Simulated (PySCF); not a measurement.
**Computed vibrations of La(CH3)3**

La(CH3)3 (singlet). PySCF 2.14.0, RKS PBE0, La def2-SVP with ECP46, C def2-SVP, H def2-SVP; non-relativistic Hamiltonian with scalar-relativistic core potentials where named; density fitting; no spin-orbit coupling. Central differences of gradients.

```xyz
13

La    0.0000    0.0000    0.0000
C     2.5191   -0.0272    0.0000
H     2.9283    0.5125   -0.8800
H     2.9283    0.5125    0.8800
H     2.9976   -1.0259    0.0000
C    -1.2361    2.1952    0.0000
H    -1.9080    2.2797   -0.8800
H    -1.9080    2.2797    0.8800
H    -0.6103    3.1090    0.0000
C    -1.2831   -2.1681    0.0000
H    -1.0203   -2.7922   -0.8800
H    -1.0203   -2.7922    0.8800
H    -2.3873   -2.0831    0.0000
```

Run from Python with OMP_NUM_THREADS=2. Where DIIS fails, smearing, a level shift and second-order steps follow.
It took 6.1 min on 2 threads of Intel(R) Xeon(R) Processor @ 2.50GHz (Skylake/Cascade Lake) (shared host).

Problem. What are the harmonic wavenumbers and infrared intensities?

Solution. Modes are labelled in C3h; negative numbers are unstable modes, those under 60 cm⁻¹ near the noise; a finer grid moves soft modes by up to 10 cm⁻¹.
| cm⁻¹ | km/mol | symmetry |
| --- | --- | --- |
| -122 | – | a'' |
| -48 | – | e'' |
| -48 | – | e'' |
| -42 | – | a'' |
| 102 | 1.0 | e' |
| 102 | 1.0 | e' |
| 249 | 62.9 | a'' |
| 278 | 0.0 | e'' |
| 278 | 0.0 | e'' |
| 314 | 0.0 | a' |
| 375 | 81.8 | e' |
| 375 | 81.8 | e' |
| 403 | 0.0 | a' |
| 480 | 81.9 | e' |
| 480 | 81.9 | e' |
| 1129 | 14.0 | e' |
| 1129 | 14.0 | e' |
| 1132 | 0.0 | a' |
| 1403 | 4.9 | e' |
| 1403 | 4.9 | e' |
| 1403 | 0.0 | a' |
| 1407 | 9.2 | a'' |
| 1410 | 0.0 | e'' |
| 1410 | 0.0 | e'' |
| 2975 | 23.5 | e' |
| 2975 | 23.5 | e' |
| 2977 | 0.0 | a' |
| 3058 | 0.0 | e'' |
| 3058 | 0.0 | e'' |
| 3059 | 114.8 | a'' |
| 3084 | 0.0 | a' |
| 3085 | 38.3 | e' |
| 3085 | 38.3 | e' |

Problem. Is this a minimum?

Solution. No: 4 unstable; the lowest moves the atoms so:
```
La   0.00  0.00 -0.05
C    0.00  0.00  0.18
H   -0.09 -0.25 -0.02
H    0.09  0.25 -0.02
H    0.00  0.00  0.40
C    0.00  0.00  0.18
H    0.26  0.05 -0.02
H   -0.26 -0.05 -0.02
H    0.00  0.00  0.40
C    0.00  0.00  0.18
H   -0.17  0.20 -0.02
H    0.17 -0.20 -0.02
H    0.00  0.00  0.40
```
